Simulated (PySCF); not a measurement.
## Finite-field polarisability of Sr²⁺ (strontium, charge +2)

[Kr], closed-shell 1S. Calculation: PySCF 2.14, in def2-QZVPPD with the def2 core potential (28 electrons) (7s5p4d3f, 63 functions); a scalar-relativistic core potential. Frozen: nothing. Energy changes in a uniform field (μhartree):

```csv
axis,F (au),HF,MP2,CCSD,CCSD(T)
x,0.0059,-99.878,-100.228,-100.325,-100.390
x,0.0118,-399.546,-400.948,-401.336,-401.596
```

Question: Derive α along x at CCSD(T) from the two fields.

Answer: With ΔE = −αF²/2 − γF⁴/24, α = −(16 ΔE(F) − ΔE(2F))/(6F²) = 5.768 bohr³.

Question: And the mean polarisability at each level?

Answer: HF 5.738, MP2 5.758, CCSD 5.764, CCSD(T) 5.768 bohr³.
